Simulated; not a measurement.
System: GaH$_{2}$Br, charge 0, singlet. GaH2Br (SMILES [GaH2][Br]).
B3LYP-D3(BJ)/def2-TZVP minimum from the program:
```xyz
4

Ga    -0.6206    -0.9799     0.1611
H     -0.0578    -1.9535     1.2387
H     -1.8879    -1.1187    -0.7336
Br     0.6053     0.9557    -0.1571
```

Total energies in hartree. UHF or UKS for unpaired electrons; spin-orbit terms are left out. Correlated methods leave the cores frozen (noble-gas shells, and filled d and f shells in the p block). No relativity. Where a partner has so few electrons that a lower coupled-cluster level is exact, that level stands in. Spin-orbit terms, left out, reach several kcal/mol for Br and I, and more for heavier atoms.

| species | HF/cc-pVTZ | CCSD(T)/cc-pVTZ | HF/cc-pVQZ | CCSD(T)/cc-pVQZ | CCSDT(Q)/cc-pVQZ |
|---|---|---|---|---|---|
| 1: GaH2Br (SMILES [GaH2][Br]) | -4496.96262 | -4497.23997 | -4496.96917 | -4497.27035 | -4497.27156 |
| 2: Ga (doublet) | -1923.26189 | -1923.30928 | -1923.26422 | -1923.31345 | -1923.31376 |
| 3: H (doublet) | -0.49981 | -0.49981 | -0.49995 | -0.49995 | -0.49995 |
| 4: Br (doublet) | -2572.44509 | -2572.60263 | -2572.44802 | -2572.62195 | -2572.62273 |

### Question
Work out the atomisation energy (electronic, to ground-state atoms) in kJ/mol: take Hartree-Fock from cc-pVQZ, extrapolate the CCSD(T) correlation energy as X^-3 (X = 3, 4), and add CCSDT(Q) - CCSD(T) in cc-pVQZ. 1 hartree = 2625.5 kJ/mol.

### Answer

Species 1: correlation (64·(-0.30118) - 27·(-0.27735))/37 = -0.31857; step -0.00121; E1 = -4496.96917 + (-0.31857) + (-0.00121) = -4497.28895
Species 2: correlation (64·(-0.04923) - 27·(-0.04739))/37 = -0.05057; step -0.00031; E2 = -1923.26422 + (-0.05057) + (-0.00031) = -1923.31510
Species 3: correlation (64·(0.00000) - 27·(0.00000))/37 = 0.00000; step +0.00000; E3 = -0.49995 + (0.00000) + (+0.00000) = -0.49995
Species 4: correlation (64·(-0.17393) - 27·(-0.15754))/37 = -0.18589; step -0.00078; E4 = -2572.44802 + (-0.18589) + (-0.00078) = -2572.63469
-1·E1 +1·E2 +2·E3 +1·E4 = 0.33926 hartree = 890.7 kJ/mol.
